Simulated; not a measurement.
**Redistribution: C2H3F3 + C2H3FI2 → 2 C2H3F2I**

Species: C2H3F3 `FCC(F)F`, singlet; C2H3FI2 `FC(I)CI`, singlet; C2H3F2I `FCC(F)I`, singlet. The partners trade F for I; both sit on C, so the bond types are kept.

Shapes, held fixed at every level: PBE0-D4/def2-TZVP. Flexible molecules stand in one conformer, not always the lowest. Programs: an electronic-structure code. The zero-point and thermal change to 298 K, harmonic and unscaled (PBE0-D4/def2-TZVP), is 0.0 kJ/mol.

```csv
level,kind,ΔH(298 K) (kJ/mol),less CCSD(T)/def2-TZVPP,core time (sum over the molecules)
HF/def2-TZVPP,Hartree–Fock,+49.9,+5.0,–
PBE-D4/def2-TZVPP,GGA,+37.1,-7.8,21 s
B3LYP-D4/def2-TZVPP,global hybrid,+40.4,-4.5,39 s
PBE0-D4/def2-TZVPP,global hybrid,+42.3,-2.6,26 s
wB97M-V/def2-TZVPP,range-separated hybrid,+41.4,-3.5,92 s
wB97X-V/def2-TZVPP,range-separated hybrid,+40.7,-4.2,65 s
MP2/def2-TZVPP,perturbation theory,+47.7,+2.8,–
CCSD(T)/def2-TZVPP,coupled cluster or CI,+44.9,0.0,35 min
```

The highest level, CCSD(T)/def2-TZVPP, gives ΔH(298 K) = +44.9 kJ/mol; the levels span +37.1 to +49.9. The column of differences is taken from that level and isn't an error. No measured value is set beside it here. For atoms past krypton def2 sets carry core potentials with scalar relativity. Outer-core shells of I are correlated, in sets that cover them unevenly. Core time is wall time times threads, on shared x86 and Arm servers, and rough.

Run times: 21 timed runs behind this (inputs of 8 atoms) took 1.4 s to 6.3 min of wall time each (median 4.8 s), on 2 to 4 threads of AMD EPYC 7B13 (where recorded). Of these: PBE-D4/def2-TZVPP single point (3 runs), 1.4 to 2.9 s each; CCSD(T)/def2-TZVPP single point (3 runs), 28 s to 6.3 min each. The times give a sense of scale, and aren't a controlled comparison. Some hosts were shared, so the times are rough. The program was a development build.
